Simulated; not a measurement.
C2H8OSi (`CC(O)[SiH3]`). The species carries charge 0 and has multiplicity 1.

Cartesian coordinates in Å:
```
C 0.640 1.163 -0.373
C 0.458 -0.280 0.061
O 0.687 -1.190 -1.009
Si -1.297 -0.636 0.685
H 0.465 1.852 0.457
H 1.662 1.335 -0.731
H -0.047 1.418 -1.184
H 1.150 -0.490 0.891
H 1.563 -1.021 -1.369
H -2.284 -0.328 -0.383
H -1.570 0.236 1.861
H -1.428 -2.058 1.095
```

(1) List the harmonic frequencies (cm⁻¹, unscaled) at PBE0-D4/def2-TZVP. (Estimate.)

(2) Is this a minimum?

(3) Give the ideal-gas thermochemistry at 298.15 K and 1 bar (rigid rotor, harmonic oscillator; point group C1, symmetry number 1).

(4) And at 400, 500, 600, 800 and 1000 K?

Answers

(1) Computed: 133, 212, 232, 279, 292, 414, 579, 629, 704, 904, 919, 940, 943, 1007, 1096, 1116, 1201, 1330, 1374, 1398, 1479, 1490, 2215, 2229, 2239, 2975, 3028, 3098, 3126, 3825.

(2) Yes, all 30 modes are real.

(3) Zero-point energy 247.7 kJ/mol; H(298) − E = 267.2 kJ/mol; entropy 323.1 J/(mol·K), of which translation 162.9, rotation 106.8, vibration 53.3; G(298) − E = 170.9 kJ/mol.

(4) 
```
T (K)  H − E (kJ/mol)  S (J/mol/K)  G − E (kJ/mol)
  400           279.0        356.9           136.2
  500           292.8        387.7            99.0
  600           308.5        416.2            58.8
  800           344.4        467.7           -29.7
 1000           384.9        512.8          -127.9
```

Wall times of runs on this molecule (12 atoms): PBE0-D4/def2-TZVP relaxation, 17 s; PBE0-D4/def2-TZVP vibrational analysis, 2.2 min. They ran on 4 threads of Intel Xeon Platinum 8259CL. The hosts were shared, and the program was a development build.
